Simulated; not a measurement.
Polarisability of the radon ion Rn8+, [Xe] 4f14 5d10, at imaginary frequency. Calculated with a radial shooting solver on a logarithmic mesh with Libxc functionals: non-relativistic Kohn-Sham, LDA (Slater exchange, Perdew-Wang correlation), spin-polarised, spherical densities, point nucleus; relativity is left out, which matters for an element this heavy. Response by self-consistent Sternheimer equations with the Hartree and adiabatic LDA kernel.

w (hartree)  alpha1(iw) (bohr^3)  alpha2(iw) (bohr^5)
0.00266                    1.434                2.005
0.0143                     1.434                2.005
0.0360                     1.434                2.005
0.0697                     1.433                2.004
0.118                      1.432                2.001
0.186                      1.429                1.996
0.280                      1.422                1.986
0.413                      1.409                1.964
0.605                      1.382                1.921
0.892                      1.327                1.837
1.35                       1.215                1.683
2.12                       1.002                1.420
3.59                      0.6647                1.018
6.94                      0.3034               0.5082
17.5                     0.08263               0.1207

Static values: alpha1 = 1.434 bohr^3 (0.2125 angstrom^3; uncoupled 2.174), alpha2 = 2.005 bohr^5, alpha3 = 4.433 bohr^7. C6 = 5.252, C8 = 37.95, triple-dipole C9 = 5.443 atomic units. One-pole (London) frequency 4 C6 / (3 alpha1^2) = 3.407 hartree, against 5.470 for minus the highest occupied eigenvalue. The dipole shielding factor is 0.907, as the force sum rule N/Z = 0.907 demands.

Run time: the calculation behind this needed 1.6 s on one thread (processor not recorded).
